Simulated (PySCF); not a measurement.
C₂H₃ClF₂Si, SMILES C=C[Si](F)(F)Cl.

Geometry: B3LYP-D3(BJ)/def2-SVP. One conformer was computed; it need not be the lowest.

Two levels are set side by side: TDA-PBE/def2-SVPD (PySCF) and TDA-CAM-B3LYP/def2-SVPD (PySCF). Vertical, same geometry. The lowest singlet is HOMO−1→LUMO 55 %, HOMO−2→LUMO 32 % with PBE and HOMO−1→LUMO 60 %, HOMO−3→LUMO 31 % with the other functional; states are paired by order. Differences are taken from unrounded values.

```tsv
quantity	TDA-PBE
lowest singlet excitation (eV)	6.09
lowest triplet excitation (TDA) (eV)	4.30
first bright state (f over 0.05) (eV)	7.64
its oscillator strength	0.33
```

### Question
These are the TDA-PBE values. What does TDA-CAM-B3LYP give? (An estimate is asked for; the answer gives what the named calculation found.)

### Answer

| quantity | TDA-CAM-B3LYP | TDA-PBE minus TDA-CAM-B3LYP |
|---|---|---|
| lowest singlet excitation (eV) | 7.01 | -0.92 |
| lowest triplet excitation (TDA) (eV) | 4.18 | 0.12 |
| first bright state (f over 0.05) (eV) | 7.74 | -0.10 |
| its oscillator strength | 0.60 | -0.26 |

Functionals without exact exchange tend to place singlet excitations lower, as here. Differences between two approximate levels are no errors against the true value.

Rough cost on one machine, each run with all the roots and properties that it gave: TDA-CAM-B3LYP against TDA-PBE about 4 times.
